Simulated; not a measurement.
Pu LXXXVII, configuration [He] 2s2 2p4. Method: Dirac Kohn-Sham, PBE, spin-unpolarised, spherical densities, finite nucleus; open shells fill j = l - 1/2 first; Fermi nuclear charge, rms radius 5.8948 fm; computed with a radial shooting solver on a logarithmic mesh with Libxc functionals.

Normalised radial functions P(r) = r R(r) (large component), r in bohr:

```
   r/bohr * 2p3/2 (the largest magnitude, 4.18, reaches the edge; | marks zero)
0.0005878 *
0.0007065 *
0.0008493 *
 0.001029 *
 0.001237 *
 0.001487 |*
 0.001787 |*
 0.002165 |*
 0.002603 | *
 0.003129 | *
 0.003791 |  *
 0.004557 |    *
 0.005477 |     *
 0.006637 |        *
 0.007978 |          *
 0.009589 |              *
  0.01153 |                  *
  0.01397 |                        *
  0.01679 |                              *
  0.02018 |                                    *
  0.02445 |                                           *
  0.02939 |                                                 *
  0.03533 |                                                     *
   0.0428 |                                                      *
  0.05145 |                                                    *
  0.06185 |                                              *
  0.07434 |                                     *
  0.09007 |                          *
   0.1083 |                *
   0.1301 |        *
   0.1577 |   *
   0.1895 |*
```

2p3/2: eigenvalue -27210 eV, 0 radial nodes, <r> = 0.0530 bohr, 90 % of the charge inside 0.0858 bohr.

Cost: the calculation behind this took 0.04 s (wall time) on one thread (processor not recorded).
